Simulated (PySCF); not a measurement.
## Optical rotation: `CC1=C[C@H]1[Si@H](C)BF`, C5H10BFSi

Geometry:
```
atom   x (Å)   y (Å)   z (Å)
  C1   2.395  -0.018   0.948
  C2   1.635  -0.428  -0.235
  C3   1.354  -1.232  -1.210
  C4   0.468  -0.004  -1.104
 Si5  -1.338  -0.104  -0.508
  C6  -1.904   1.703  -0.264
  B7  -1.439  -1.183   1.146
  F8  -1.609  -2.488   1.069
  H9   1.763  -0.109   1.834
 H10   3.280  -0.639   1.077
 H11   2.696   1.025   0.857
 H12   1.528  -2.112  -1.776
 H13   0.672   0.795  -1.820
 H14  -2.132  -0.638  -1.639
 H15  -1.762   2.283  -1.170
 H16  -2.956   1.759  -0.001
 H17  -1.343   2.190   0.529
 H18  -1.317  -0.795   2.255
```

Theory: TDDFT LC-wPBE/def2-SVPD circular dichroism and optical rotation, one conformer, gas phase in PySCF 2.14.0. Geometry: GFN2-xTB.

The molecule is flexible and this is one conformer; a measurement averages over conformers.

Stereocentres: C4 R, Si5 S.

Task: What is the specific rotation at 633, 589.3, 546, 436, 405, 365, 355 nm?

Result: [α] in deg dm⁻¹ (g/mL)⁻¹:
| λ (nm) | origin-invariant length gauge | modified velocity gauge | length gauge (centre of mass) | isotropic polarisability (au) |
| --- | --- | --- | --- | --- |
| 633 | -25.2 | -42.0 | -25.4 | 96.6 |
| 589.3 | -34.0 | -53.9 | -34.2 | 97.0 |
| 546 | -47.6 | -71.8 | -47.9 | 97.5 |
| 436 | -149.1 | -193.8 | -149.3 | 99.6 |
| 405 | -231.2 | -287.8 | -231.2 | 100.6 |
| 365 | -467.4 | -550.5 | -466.8 | 102.4 |
| 355 | -577.3 | -670.8 | -576.4 | 103.0 |

Task: And for the mirror image at 589.3 nm?

Result: +34.0 deg dm⁻¹ (g/mL)⁻¹ (origin-invariant length gauge): the same size and the opposite sign.

Task: What is the molar rotation [Φ] = [α]·M/100 of the geometry above at 589.3 nm?

Result: With M = 128.03 g/mol, -43.5 deg cm² dmol⁻¹ (origin-invariant length gauge).

The first excitation lies at 4.61 eV (269 nm) with R = -17.9 × 10⁻⁴⁰ esu² cm² (velocity form).

The PySCF run behind this (18 atoms in its input) took 1.9 min of wall time on one thread of Arm Neoverse V1, with a peak memory of 0.98 GiB. The host was shared with other jobs, which can slow a run.
